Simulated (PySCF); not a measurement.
HISn (SMILES [SnH][I]), singlet, at a GFN2-xTB geometry (such geometries of metal compounds can be far from the true shape) (core potentials on I, Sn); HF/def2-SVP, IEF-PCM(water) run with PySCF.

Starting point, a job that works:

PySCF was given this input:
```python
from pyscf import gto, scf, solvent

mol = gto.Mole()
mol.atom = '''
    Sn    0.46083095    0.89762777    0.92624888
    H     0.77207408    2.26352906   -0.32437039
    I    -0.44931362   -0.88952674   -0.86769951
'''
mol.basis = 'def2-svp'
mol.ecp = {'I': 'def2-svp', 'Sn': 'def2-svp'}
mol.verbose = 4
mol.build()

mf = scf.RHF(mol)
mf = mf.PCM()
mf.with_solvent.method = 'IEF-PCM'
mf.with_solvent.eps = 78.3553
mf.kernel()
```

It converges to -510.62324 Eh.

Edit:
```diff
 mf.with_solvent.method = 'IEF-PCM'
-mf.with_solvent.eps = 78.3553
+mf.with_solvent.eps = 'water'
 mf.kernel()
```

### Question
What happens when this is run?

### Answer
Eps was given the solvent's name. The program stops before any SCF cycle: `TypeError: unsupported operand type(s) for -: 'str' and 'float'`.

Edit:
```diff
 mf = scf.RHF(mol)
-mf = mf.PCM()
-mf.with_solvent.method = 'IEF-PCM'
-mf.with_solvent.eps = 78.3553
+mf.PCM()
 mf.kernel()
```

### Question
What happens when this is run?

### Answer
mf.PCM() returns a new object, which wasn't kept. The run ends without an error, but with the wrong result: -510.61583 Eh against -510.62324 Eh for the correct input (4.65 kcal/mol).

Edit:
```diff
 mf.with_solvent.method = 'IEF-PCM'
-mf.with_solvent.eps = 78.3553
+mf.with_solvent.eps = 1.78
 mf.kernel()
```

### Question
What does the program do after this edit?

### Answer
The optical dielectric constant of water was typed for the static one. The run ends without an error, but with the wrong result: -510.61818 Eh against -510.62324 Eh for the correct input (3.17 kcal/mol).
